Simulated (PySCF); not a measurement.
C5H5F, SMILES C=C=C/C=C/F.

Geometry: B3LYP-D3(BJ)/def2-SVP. The structure was generated by enumeration; whether it is a known compound was not checked. One conformer was computed; it need not be the lowest.

Two levels are set side by side: PBE/def2-TZVP (PySCF) and PBE0/def2-TZVP (PySCF). Same geometry, gas phase. Differences are taken from unrounded values.

```csv
quantity,PBE
orbital gap (eV),3.62
highest occupied level (eV),-5.49
lowest empty level (eV),-1.87
dipole moment (D),1.16
mean polarisability (bohr³),66.4
```

**Question.** These are the PBE values. What does PBE0 give? (Estimate from the structure and the level; the computed values follow.)

**Answer.** 
```
quantity                      PBE0  PBE minus PBE0
---------------------------  -----  --------------
orbital gap (eV)              5.58           -1.96
highest occupied level (eV)  -6.56            1.07
lowest empty level (eV)      -0.98           -0.89
dipole moment (D)             1.33           -0.17
mean polarisability (bohr³)   64.5             1.9
```

Without exact exchange PBE keeps part of each electron's self-repulsion, which lifts occupied levels and narrows the gap. Differences between two approximate levels are no errors against the true value.

Rough cost on one machine, each run with all the roots and properties that it gave: PBE0 against PBE within a factor of 2.
